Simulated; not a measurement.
Reactions of GeH10Si3, SMILES `[SiH3][SiH2][GeH2][SiH3]`.

Program: an electronic-structure code. Geometries: PBE0-D4/def2-TZVP. ΔE: electronic, gas phase. CCSD(T)/CBS is the MP2 limit (def2-TZVPP, def2-QZVPP) plus CCSD(T) − MP2 in def2-TZVPP, frozen cores. This one scheme is used for every species. For Ge outer-core shells are correlated without core-valence functions, which leaves a few kJ/mol of doubt a bond. Scalar relativity is left out up to krypton. Each species was taken in one conformer, which may not be the lowest.

| reaction | CCSD/CBS(def2) (kcal/mol) | MP2/CBS(def2) (kcal/mol) |
| --- | --- | --- |
| `[SiH3][SiH2][GeH2][SiH3]` + SiH₄ → `[SiH3][GeH2][SiH3]` + `[SiH3][SiH3]` | 1.5 | 2.4 |
| `[SiH3][SiH2][GeH2][SiH3]` + `[GeH3][SiH2][GeH3]` → `[SiH3][GeH2][SiH2][GeH2][SiH2][GeH3]` + SiH₄ | -6.3 | -8.4 |
| `[SiH3][SiH2][GeH2][SiH3]` → `[SiH3][SiH2][SiH2][GeH3]` | 3.7 | 4.3 |
| `[SiH3][SiH2][GeH2][SiH3]` + `B[SiH](O)[SiH3]` → `B[SiH]([SiH3])O[SiH3]` + `[SiH3][GeH2][SiH3]` | -23.8 | -24.0 |
| `[SiH3][SiH2][GeH2][SiH3]` + `CCC=O` → `CC[SiH2][SiH3]` + `O=[CH][GeH2][SiH3]` | 13.8 | 13.6 |
| `[SiH3][SiH2][GeH2][SiH3]` + `[CH3][AlH][OH]` → `[CH3][AlH][O][SiH2][SiH3]` + `[SiH3][GeH3]` | -17.8 | -16.7 |

Problem. Give the CCSD(T)/CBS values in the same order. (An estimate is asked.)

Solution. Computed: 1.9, -6.9, 3.6, -22.7, 13.6, -16.8 kcal/mol.

Largest T1 diagnostic: 0.015, for `O=[CH][GeH2][SiH3]`.

Wall times of runs on species here: CCSD(T)/def2-TZVPP single point (15 runs), 1 s to 18 min each. They ran on 2 to 8 threads of various Arm Neoverse and Intel Xeon processors (where recorded), plus one NVIDIA H100 GPU for one of the runs. Some shared hosts and GPUs; development build.
